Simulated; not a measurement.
Reactions of CH$_{7}$BFNSi, SMILES `BC[SiH](N)F`.

Computed with an electronic-structure code on PBE0-D4/def2-TZVP structures; ΔE is electronic, products minus reactants. CCSD(T)/CBS adds triple-zeta CCSD(T) − MP2 to the extrapolated MP2 energy (def2 sets, frozen cores). This one scheme is used for every species, atoms too. For atomizations the MP2-based limit and the directly extrapolated one differ by several kJ/mol either way, and by 10 to 25 for some Ge, Se and Sn compounds, so smaller differences from it don't rank the levels. DFT in def2-TZVPP. B3LYP here is the variant with VWN-RPA as its local correlation; programs differ in this. Open shells (•) are unrestricted, without spin–orbit coupling. Spin–orbit coupling would lower the free atoms: a little for B, C, F, Si. Each species was taken in one conformer, which may not be the lowest.

```tsv
reaction	MP2/CBS(def2) (kJ/mol)	ωB97M-V (kJ/mol)	B3LYP-D4 (kJ/mol)	HF/CBS(def2) (kJ/mol)	CCSD(T)/CBS(def2) (kJ/mol)
`BC[SiH](N)F` + H–F → `N[SiH](F)F` + `BC`	-132	-136	-139	-169	-134
`BC[SiH](N)F` + `N=CO` → `N[SiH](F)/N=C/O` + `BC`	-49	-47	-51	-63	-46
`BC[SiH](N)F` + H₂O → `BC[SiH](O)F` + NH₃	-41	-43	-44	-50	-42
`BC[SiH](N)F` + CH₄ → `BC[SiH](C)F` + NH₃	70	69	71	79	68
`BC[SiH](N)F` → B• + C• + F• + 7 H• + N• + Si•	4511	4469	4456	3347	4446
`BC[SiH](N)F` → `NC[SiH2]BF`	229	213	204	220	213
`BC[SiH](N)F` + HCl → `BC[SiH](N)Cl` + H–F	35	45	46	60	42
`BC[SiH](N)F` + `N[SiH](F)S` → `N[Si@@H](F)S[Si@@H](N)F` + `BC`	-55	-50	-53	-51	-50
`BC[SiH](N)F` + HCl → `BC[SiH](F)Cl` + NH₃	-41	-36	-36	-36	-37
`BC[SiH](N)F` → `B[SiH](N)F` + `[CH2]` (triplet)	552	541	523	380	532
```

Largest T1 diagnostic: 0.014, for `N=CO`.

Wall times of runs on species here (2 to 13 atoms): PBE0-D4/def2-TZVPP single point (19 runs), 0.15 to 19 s each on 2 to 4 threads, plus one NVIDIA H100 GPU for one of the runs; PBE0-D4/def2-TZVP vibrational analysis (15 runs), 0.8 s to 3.3 min each on 2 to 4 threads, plus one NVIDIA H100 GPU for one of the runs. They ran on various AMD EPYC, Arm Neoverse and Intel Xeon processors (where recorded). Some hosts and some GPUs were shared with other jobs. The program was a development build.
